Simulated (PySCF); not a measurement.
# Computed properties of C2H9ClSi3, SMILES C[Si@@H]1C[SiH2][Si@@H]1Cl

C2H9ClSi3, SMILES [Si@H]1(C[SiH2][Si@@H]1Cl)C. Coordinates come from a r2SCAN-D4/def2-SVP optimisation. The structure was generated by enumeration; whether it is a known compound was not checked. Other conformers were not sampled. All values are computed for the isolated molecule unless a solvent is named; none is compared with measurement here.

**Structure.** All 39 harmonic modes at r2SCAN-D4/def2-SVP (PySCF) are real, so it is a minimum. With heavy atoms numbered as in [CH3:1][Si@@H:2]1[CH2:3][SiH2:4][Si@@H:5]1[Cl:6], the shortest bond between them is C1–Si2 at 1.882 Å and the longest Si4–Si5 at 2.365 Å.

**Vibrations.** The strongest infrared lines (harmonic, unscaled, degenerate partners summed) lie at 2191 cm⁻¹ (157 km/mol, H 97 %), 841 cm⁻¹ (157 km/mol, H 64 %, C 18 %, Si 18 %), 757 cm⁻¹ (156 km/mol, H 86 %, Si 9 %). The softest mode is at 50 cm⁻¹ and the zero-point energy is 62.7 kcal/mol.

**Electronic structure.** PBE0/def2-TZVP (PySCF) places the frontier levels at -7.01 and -0.99 eV, a gap of 6.02 eV, and gives a dipole moment of 2.07 D. PBE/def2-TZVP (PySCF) at the same geometry gives -5.98 and -1.82 eV, so its gap is 1.86 eV narrower. An orbital gap is neither the optical nor the fundamental gap.

**Excitations.** TDA-CAM-B3LYP/def2-SVPD (PySCF) has S1 at 4.96 eV (250 nm, f = 0.003, weak); the most intense of the 6 singlets computed lies at 6.80 eV (f = 0.18). T1 (TDA) is at 4.36 eV, 0.60 eV under S1. TDA-PBE/def2-SVPD (PySCF) puts S1 at 4.46 eV. No vertical singlet excitation falls in the visible range (under 3.1 eV).

**NMR.** GIAO shifts at B3LYP/pcSseg-1 (PySCF) (non-relativistic, atoms alike by connectivity averaged): ¹³C from -4.5 to -3.0 ppm against TMS; ¹H from 0.5 to 5.9 ppm against TMS; ²⁹Si from -40.6 to 14.7 ppm against TMS. Without spin–orbit terms, shifts of atoms bonded to Cl or Br come out too high.

**Solvation.** SMD-B3LYP/def2-SVP (PySCF) gives 2.3 kcal/mol in water, -1.4 kcal/mol in dimethylsulfoxide, -2.1 kcal/mol in cyclohexanone (1 M in both phases, gas-phase geometry); of these solvents cyclohexanone holds the molecule best.
